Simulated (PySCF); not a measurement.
Trends in electronic spectra. Computed, not measured: PySCF, TDDFT PBE0/def2-SVPD, vertical, gas phase, core orbitals frozen in the response. Geometries: GFN2-xTB; one conformer of each isolated species. Triplets are in the Tamm–Dancoff approximation. Ions are computed without counter-ions or solvent.

Problem. Rank by computed lowest singlet excitation energy, highest first.
A. `O=C(O)C1OCOCO1`
B. `CCCCCC`
C. `C=C(C=O)[C@H](F)CF`
D. `COc1ccc(C)[o+]c1`
E. `CCc1sncc1F`
F. `[SiH3]O[SiH2]C1CC1`
G. `NC(=S)CCC(F)(F)F`
H. `O[SiH2]/N=C\C1CC1`

Solution. B (8.31 eV), F (6.86 eV), E (5.55 eV), A (5.36 eV), H (4.34 eV), D (4.06 eV), C (3.77 eV), G (3.41 eV).

```tsv
SMILES	S1 (eV)	LUMO (eV)	T1 (eV)	f (S1)	gap (eV)	HOMO (eV)	S1 mainly
CCCCCC	8.31	0.84	8.21	0.000	9.46	-8.61	H→L (98%)
[SiH3]O[SiH2]C1CC1	6.86	0.00	6.61	0.009	8.05	-8.04	H→L (94%)
CCc1sncc1F	5.55	-1.12	3.90	0.122	6.34	-7.46	H→L (91%)
O=C(O)C1OCOCO1	5.36	-0.71	4.81	0.001	7.22	-7.93	H→L (82%)
O[SiH2]/N=C\C1CC1	4.34	-0.65	3.78	0.001	6.31	-6.96	H→L (98%)
COc1ccc(C)[o+]c1	4.06	-7.23	2.48	0.117	4.64	-11.87	H→L (97%)
C=C(C=O)[C@H](F)CF	3.77	-2.21	3.23	0.000	5.79	-8.01	H→L (97%)
NC(=S)CCC(F)(F)F	3.41	-1.24	3.06	0.000	5.11	-6.35	H→L (99%)
```

H and L stand for HOMO and LUMO.

Mean S1 by what the SMILES shows (count): single bonds only 7.59 eV (2); an aromatic ring 4.81 eV (2); a double or triple bond but no aromatic ring 4.22 eV (4).

- `CCCCCC`: Löwdin shares by element: HOMO carbon 63% or more (atoms not listed hold the other 37%); LUMO carbon 37% or more (atoms not listed hold the other 63%).
- `[SiH3]O[SiH2]C1CC1`: Löwdin shares by element: HOMO carbon 49%, silicon 15% or more (atoms not listed hold the other 36%); LUMO silicon 43%, oxygen 9%, hydrogen 8% or more (atoms not listed hold the other 40%).
- `CCc1sncc1F`: Löwdin shares by element: HOMO carbon 42% or more, sulfur 19%, nitrogen 13% (atoms not listed hold the other 26%); LUMO carbon 35% or more, nitrogen 23%, sulfur 22% (atoms not listed hold the other 20%).
- `O=C(O)C1OCOCO1`: Löwdin shares by element: HOMO oxygen 62% or more (atoms not listed hold the other 38%); LUMO carbon 44% or more, oxygen 41% or more (atoms not listed hold the other 16%).
- `O[SiH2]/N=C\C1CC1`: Löwdin shares by element: HOMO nitrogen 55%, carbon 20% or more, silicon 10%; LUMO carbon 40% or more, nitrogen 30%, silicon 8% (atoms not listed hold the other 23%).
- `COc1ccc(C)[o+]c1`: Löwdin shares by element: HOMO carbon 41% or more, oxygen 27% or more (atoms not listed hold the other 32%); LUMO carbon 56% or more, oxygen 18% or more (atoms not listed hold the other 26%).
- `C=C(C=O)[C@H](F)CF`: Löwdin shares by element: HOMO oxygen 59%, carbon 25% or more, hydrogen 9% or more; LUMO carbon 65% or more, oxygen 23%.
- `NC(=S)CCC(F)(F)F`: S1 has the pattern of n→π* at C=S.

Timing: 8 timed runs behind this (TDDFT PBE0/def2-SVPD; inputs of 14 to 20 atoms) took 25 s to 1.8 min of wall time each (median 43 s), on one thread of various Arm Neoverse and Intel Xeon processors (where recorded). Some hosts were shared with other jobs, which can slow a run.
